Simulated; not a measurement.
Valence configurations of Cf II (all share [Rn]). All-electron calculation, Dirac Kohn-Sham, PBEsol, spin-unpolarised, spherical densities, point nucleus; open shells fill j = l - 1/2 first. Program: a radial shooting solver on a logarithmic mesh with Libxc functionals. Energies are relative to 5f10 7s1; eigenvalues in eV.

5f10 7s1: E (eV) 0.000; e(5f5/2) -11.291; e(5f7/2) -9.682; e(7s1/2) -9.351
5f11: E (eV) 1.271; e(5f5/2) -6.677; e(5f7/2) -5.169
5f10 6d0.5 7s0.5: E (eV) 1.277; e(5f5/2) -10.672; e(5f7/2) -9.066; e(6d3/2) -6.435; e(7s1/2) -9.031
5f9 7s2: E (eV) 2.215; e(5f5/2) -16.756; e(5f7/2) -15.044; e(7s1/2) -10.821
5f10 6d1: E (eV) 2.594; e(5f5/2) -10.103; e(5f7/2) -8.499; e(6d3/2) -6.063
5f10 7p1: E (eV) 3.490; e(5f5/2) -12.431; e(5f7/2) -10.818; e(7p1/2) -6.525
5f9 6d1 7s1: E (eV) 4.109; e(5f5/2) -15.215; e(5f7/2) -13.510; e(6d3/2) -8.088; e(7s1/2) -10.117
5f9 7s1 7p1: E (eV) 6.169; e(5f5/2) -17.846; e(5f7/2) -16.131; e(7p1/2) -7.458; e(7s1/2) -11.442
5f9 6d2: E (eV) 6.256; e(5f5/2) -13.830; e(5f7/2) -12.130; e(6d3/2) -7.195
5f8 7s1 7p2: E (eV) 17.562; e(5f5/2) -24.806; e(5f7/2) -22.986; e(7p1/2) -8.790; e(7s1/2) -13.315

NIST lists [Rn] 5f10 7s1 as the ground configuration; this level of theory agrees among the configurations tried. The energies are those of spherical spin-averaged densities, not of single terms.

Time and hardware: 10 timed runs behind this took 0.25 to 0.3 s of wall time each (median 0.27 s), on one thread (processor not recorded).
